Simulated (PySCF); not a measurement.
Isomers of C5H7CuN2 (singlet state). Method used: PBE0-D3(BJ)/def2-SVP geometry optimisation, gas phase in PySCF 2.14.0. One conformer each; no zero-point energy, no entropy. No frequencies were run at this level. Point groups hold within 0.08 Å.

Problem. Rank from lowest to highest electronic energy at this level (kcal/mol).
A. Cu(py)(NH2), `[NH2][Cu]<-[n]1ccccc1`
B. Cu(IH)(vinyl), `C=[CH][Cu]<-[c-]1[nH]cc[nH+]1`

Solution. A (0.0), B (30.1).

```tsv
SMILES	E (Eh)	E rel (kcal/mol)	dipole (D)	point group	A, B, C (MHz)
[NH2][Cu]<-[n]1ccccc1	-1943.73550	0.0	7.33	Cs	5870, 763.0, 676.0
C=[CH][Cu]<-[c-]1[nH]cc[nH+]1	-1943.68746	30.1	9.31	C1	7260, 669.3, 635.4
```

Problem. How do the relative energies change in single points at B3LYP/pcSseg-1 (pcSseg-2 on Cu) (no added dispersion term) on the same geometries?

Solution. 
| SMILES | PBE0-D3(BJ)/def2-SVP (kcal/mol) | B3LYP/pcSseg-1 (pcSseg-2 on Cu) (kcal/mol) | shift |
| --- | --- | --- | --- |
| [NH2][Cu]<-[n]1ccccc1 | 0.0 | 0.0 | 0.0 |
| C=[CH][Cu]<-[c-]1[nH]cc[nH+]1 | 30.1 | 34.2 | +4.1 |

Each column counts from its own lowest isomer. The order is unchanged; the largest shift is 4.1 kcal/mol.

Wall times with 15 atoms in the input: B3LYP/pcSseg-1 Cu:pcSseg-2 NMR shielding (2 runs), 45 to 90 s each; PBE0-D3(BJ)/def2-SVP geometry optimisation (2 runs), 4.9 to 5.4 min each. They ran on one thread of Arm Neoverse V1 or Intel Xeon at 2.5 GHz. Each time covers all that its run computed. The hosts were shared with other jobs, which can slow a run.
